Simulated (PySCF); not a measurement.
## Substituent chemical shifts

Parent skeleton `[Cl:1][CH2:2][SiH2:3][C:4]1=[CH:5][CH2:6]1`; one hydrogen on atom 6 is replaced by X. Hydrogens on one atom are averaged.

Computed data (PySCF): GIAO PBE0/pcSseg-1 shieldings, geometry: GFN2-xTB. In vacuum, one averaged value for each set of equivalent atoms, a single conformation, no relativistic terms.

δ = σ(ref) − σ, references computed at the same level: HCl for 35Cl; TMS for 13C, 29Si, 1H.

Parent (X = H): Cl1 29.8, C2 30.5, Si3 -52.6, C4 118.8, C5 143.0, C6 6.9, H(C2) 3.21, H(Si3) 4.78, H(C5) 8.50 ppm. Effects are Δδ = δ(X) − δ(H), positive for deshielding.

Known members:
```json
{"X": "CH3", "Cl1": "-5.0", "C2": "+1.5", "Si3": "-2.7", "C4": "+10.3", "C5": "+9.6", "C6": "+9.9", "H(C2)": "-0.07", "H(Si3)": "-0.03", "H(C5)": "+0.34"}
{"X": "CH2CN", "Cl1": "+4.4", "C2": "+2.9", "Si3": "-0.4", "C4": "+10.5", "C5": "+3.6", "C6": "+13.2", "H(C2)": "+0.51", "H(Si3)": "+0.05", "H(C5)": "+0.00"}
{"X": "CH2OH", "Cl1": "-2.4", "C2": "+1.4", "Si3": "+0.9", "C4": "+7.7", "C5": "-2.4", "C6": "+14.6", "H(C2)": "-0.02", "H(Si3)": "+0.07", "H(C5)": "-0.22"}
{"X": "OCHO", "Cl1": "-3.5", "C2": "+2.8", "Si3": "-4.5", "C4": "+20.7", "C5": "-9.3", "C6": "+47.9", "H(C2)": "-0.27", "H(Si3)": "+0.12", "H(C5)": "-0.40"}
{"X": "cPr", "Cl1": "+1.3", "C2": "+0.9", "Si3": "-2.8", "C4": "+10.8", "C5": "+7.0", "C6": "+20.0", "H(C2)": "+0.11", "H(Si3)": "+0.03", "H(C5)": "+0.23"}
```

Four more derivatives gave (Δδ, ppm):
```json
{"compound": "1", "Cl1": "+6.5", "C2": "+0.5", "Si3": "-0.1", "C4": "+3.7", "C5": "-3.1", "C6": "+17.0", "H(C2)": "+0.18", "H(Si3)": "+0.02", "H(C5)": "-0.20"}
{"compound": "2", "Cl1": "+0.6", "C2": "+2.2", "Si3": "-2.0", "C4": "+11.1", "C5": "+10.9", "C6": "+12.2", "H(C2)": "-0.14", "H(Si3)": "+0.09", "H(C5)": "+0.35"}
{"compound": "3", "Cl1": "-1.4", "C2": "+0.8", "Si3": "-2.3", "C4": "+13.8", "C5": "+5.7", "C6": "+35.3", "H(C2)": "-0.02", "H(Si3)": "+0.02", "H(C5)": "+0.17"}
{"compound": "4", "Cl1": "-2.6", "C2": "+1.5", "Si3": "-2.8", "C4": "+14.3", "C5": "+7.9", "C6": "+49.8", "H(C2)": "-0.09", "H(Si3)": "+0.07", "H(C5)": "+0.33"}
```

Question: Their substituents are CH2SiH3, CHF2, Cl, OCH3. Which is which?

Answer: 1: X = CHF2 (FC(F)[C@H]1C=C1[SiH2]CCl); 2: X = CH2SiH3 ([SiH3]C[C@@H]1C=C1[SiH2]CCl); 3: X = Cl (ClC[SiH2]C1=C[C@@H]1Cl); 4: X = OCH3 (CO[C@H]1C=C1[SiH2]CCl).

Cost: 10 timed runs behind this (PBE0/pcSseg-1 NMR shielding; inputs of 13 to 20 atoms) took 32 to 83 s of wall time each (median 64 s), on one thread of Arm Neoverse N1. The hosts were shared with other jobs.
